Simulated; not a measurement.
Pu3+, configuration [Rn] 5f3 7p2 (not the ground configuration). Method: Dirac Kohn-Sham, PBE, spin-unpolarised, spherical densities, finite nucleus; open shells are shared between the two j in proportion to 2j + 1; Fermi nuclear charge, rms radius 5.8948 fm; computed with a radial shooting solver on a logarithmic mesh with Libxc functionals.

Spin-orbit splittings of the eigenvalues, e(l+1/2) - e(l-1/2), with zeta = 2 splitting/(2l+1) and mean radii in bohr:

| shell | occ. | splitting (eV) | zeta (eV) | <r> j=l-1/2 | <r> j=l+1/2 |
|---|---|---|---|---|---|
| 2p | 6 | 4261 | 2840 | 0.04413 | 0.05464 |
| 3p | 6 | 987.2 | 658.1 | 0.1336 | 0.1525 |
| 3d | 10 | 197.9 | 79.17 | 0.1313 | 0.1369 |
| 4p | 6 | 260.2 | 173.5 | 0.3069 | 0.3439 |
| 4d | 10 | 47.56 | 19.02 | 0.3397 | 0.3507 |
| 4f | 14 | 12.63 | 3.609 | 0.3378 | 0.3432 |
| 5p | 6 | 63.55 | 42.36 | 0.6627 | 0.7407 |
| 5d | 10 | 9.591 | 3.836 | 0.8205 | 0.8472 |
| 5f | 3 | 1.326 | 0.3788 | 1.176 | 1.199 |
| 6p | 6 | 12.09 | 8.062 | 1.493 | 1.683 |
| 6d | 0 | 1.259 | 0.5035 | 2.179 | 2.255 |
| 6f | 0 | ? | ? | 4.105 | 4.143 |
| 7p | 2 | 2.360 | 1.574 | 3.361 | 3.691 |

Estimate the 6f splitting.

Answer. 0.09506 eV (zeta = 0.02716 eV).

Cost: the calculation behind this took 0.19 s on one thread (processor not recorded).
